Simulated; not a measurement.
Consider the formal exchange of groups at the Si–B bond: `B[SiH](F)CC` + `BrCI` → `CC[SiH](F)Br` + `BCI`.

Gas-phase electronic energies from the program, PBE0-D4/def2-TZVP geometries. CCSD(T)/CBS adds triple-zeta CCSD(T) − MP2 to the extrapolated MP2 energy (def2 sets, frozen cores). Functionals use def2-TZVPP. B3LYP here is the variant with VWN-RPA as its local correlation; programs differ in this. def2 core potentials past Kr. For Br, I outer-core shells are correlated without core-valence functions, which leaves a few kJ/mol of doubt a bond. Scalar relativity is left out up to krypton. One conformer a species, not always the lowest. Close contacts that the SMILES don't draw, and that count in the energies: I···B 2.50 Å in `BCI`.

```csv
level,ΔE (kJ/mol),difference from CCSD(T)/CBS
PBE-D4,-232.5,7.2
r2SCAN-D4,-243.5,-3.8
B3LYP-D4,-229.2,10.5
ωB97X-V,-229.2,10.5
ωB97M-V,-241.7,-2.0
B2PLYP,-234.6,5.1
PBE,-231.3,8.4
PBE0,-237.5,2.2
B3LYP,-227.2,12.5
MP2/def2-TZVPP,-248.1,-8.4
CCSD(T)/def2-TZVPP,-235.3,4.4
MP2/def2-QZVPP,-250.7,-11.0
SCS-MP2/def2-QZVPP,-238.1,1.6
HF/CBS(def2),-227.5,12.2
MP2/CBS(def2),-252.5,-12.8
CCSD/CBS(def2),-236.7,3.0
CCSD(T)/CBS,-239.7,0
```

Largest T1 diagnostic among the species: 0.011.

In def2-TZVPP, CCSD(T) changes the Hartree–Fock value by −8.1 kJ/mol (the triples alone add −3.0 kJ/mol) and MP2 changes it by −20.9 kJ/mol. From PBE to PBE0 (25 % exact exchange), in def2-TZVPP and without D4, ΔE moves by −6.2 kJ/mol.

CCSD(T)/CBS has its own doubt, a few kJ/mol and more with outer-core shells, so smaller differences from it don't rank the levels.

Wall times of runs on species here (5 to 13 atoms): PBE-D4/def2-TZVPP single point (4 runs), 1.6 to 5.5 s each on 2 to 4 threads; PBE0-D4/def2-TZVP vibrational analysis (2 runs), 32 to 66 s each on 2 threads. They ran on AMD EPYC 7R13 or Arm Neoverse V2 (where recorded). Some hosts were shared with other jobs. The program was a development build.
